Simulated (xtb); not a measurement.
Input for xtb:
```
$ xtb mol.xyz --gfn 2 --uhf 1 --json

# file mol.xyz
8

C      0.27236014    -1.00195734     0.56516932
C      1.19099687    -0.19044326    -0.01759859
N      0.51940717     0.85249222    -0.56329251
C     -0.75970702     0.68408123    -0.32290162
N     -0.96357796    -0.45087572     0.37351811
H      2.25307636    -0.28200407    -0.07977545
H     -1.53106846     1.35703366    -0.63791490
H     -1.83471236    -0.83642890     0.69809648
```

What is the computed dipole moment (GFN2-xTB in xtb 6.7.1)?

3.01 D

Give the partial charges in atom order at the level GFN2-xTB.

C1 -0.07, C2 0.03, N3 -0.22, C4 0.08, N5 -0.07, H6 0.05, H7 0.04, H8 0.16

What is the computed total energy (GFN2-xTB)?

-13.6831 Eh
